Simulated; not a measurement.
The protactinium ion Pa79+, 12 electrons, occupied as [Ne] 3s2. Method: scalar-relativistic Kohn-Sham, r2SCAN, spin-polarised, spherical densities, finite nucleus; meta-GGA in the generalised Kohn-Sham scheme; Fermi nuclear charge, rms radius 5.6995 fm; computed with a radial shooting solver on a logarithmic mesh with Libxc functionals.

Normalised radial functions P(r) = r R(r), r in bohr:

| r | 2p | 3s |
|---|---|---|
| 0.00144 | 0.0691 | 0.7457 |
| 0.001983 | 0.1152 | 0.8891 |
| 0.002731 | 0.1912 | 1.0317 |
| 0.003731 | 0.3112 | 1.1479 |
| 0.005138 | 0.5073 | 1.2052 |
| 0.007075 | 0.8125 | 1.1428 |
| 0.009744 | 1.2664 | 0.8888 |
| 0.01342 | 1.8971 | 0.3798 |
| 0.01848 | 2.6852 | -0.3836 |
| 0.02545 | 3.5088 | -1.2471 |
| 0.03505 | 4.1018 | -1.8213 |
| 0.04826 | 4.1105 | -1.5544 |
| 0.06646 | 3.3327 | -0.1366 |
| 0.0908 | 2.0539 | 1.8295 |
| 0.125 | 0.8443 | 3.0408 |
| 0.1722 | 0.2022 | 2.4900 |
| 0.2371 | 0.0229 | 1.0668 |
| 0.3266 | 0.0009 | 0.2091 |
| 0.4497 | 0.0000 | 0.0148 |

2p: eigenvalue -25034 eV, 0 radial nodes, <r> = 0.0532 bohr, 90 % of the charge inside 0.0868 bohr. 3s: eigenvalue -11635.8 eV, 2 radial nodes at r = 0.0159, 0.0680 bohr, <r> = 0.139 bohr, 90 % of the charge inside 0.203 bohr.

Run time: the run behind this needed 0.08 s of wall time on one thread (processor not recorded).
